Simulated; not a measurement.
`C[O][In]([OH])[F]` + `C[SiH](Cl)Br` → `[OH][In]([F])[Br]` + `CO[SiH](C)Cl`  (redistribution)

Isolated molecules relaxed with PBE0-D4/def2-TZVP; ΔE leaves out vibrations. CBS: MP2 limit from def2 TZ/QZ plus the TZ coupled-cluster correction, frozen cores. DFT in def2-TZVPP. B3LYP here is the variant with VWN-RPA as its local correlation; programs differ in this. def2 core potentials past Kr. For Br, In outer-core shells are correlated without core-valence functions, which leaves a few kJ/mol of doubt a bond. Scalar relativity is left out up to krypton. One conformer a species, not always the lowest.

```tsv
level	ΔE (kJ/mol)	difference from CCSD(T)/CBS
PBE-D4	-111.8	8.3
B97M-V	-125.5	-5.4
B3LYP-D4	-126.5	-6.4
r2SCANh-D4	-126.7	-6.6
ωB97X-V	-124.5	-4.4
ωB97M-V	-126.6	-6.5
revPBE	-107.6	12.5
PBE0	-122.3	-2.2
r2SCAN0	-130.8	-10.7
SCS-MP2/def2-TZVPP	-122.4	-2.3
CCSD/def2-TZVPP	-127.7	-7.6
CCSD(T)/def2-TZVPP	-123.5	-3.4
HF/def2-QZVPP	-150.7	-30.6
MP2/def2-QZVPP	-118.7	1.4
HF/CBS(def2)	-150.7	-30.6
MP2/CBS(def2)	-117.2	2.9
CCSD(T)/CBS	-120.1	0
```

Largest T1 diagnostic among the species: 0.017.

From BLYP to BHLYP (50 % exact exchange), in def2-TZVPP and without D4, ΔE moves by −22.5 kJ/mol. In def2-TZVPP, CCSD(T) changes the Hartree–Fock value by +27.0 kJ/mol (the triples alone add +4.1 kJ/mol) and MP2 changes it by +29.9 kJ/mol.

CCSD(T)/CBS has its own doubt, a few kJ/mol and more with outer-core shells, so smaller differences from it don't rank the levels.

Wall times of runs on species here (5 to 12 atoms): PBE-D4/def2-TZVPP single point (4 runs), 1.1 to 2.4 s each; B3LYP-D4/def2-TZVPP single point (4 runs), 2 to 4.4 s each; MP2/def2-QZVPP single point (4 runs), 6.5 to 18 s each; PBE0-D4/def2-TZVP vibrational analysis (4 runs), 43 s to 2.3 min each. They ran on 2 to 4 threads of Arm Neoverse V1 or Intel Xeon Platinum 8488C (where recorded). Some hosts were shared with other jobs. The program was a development build.
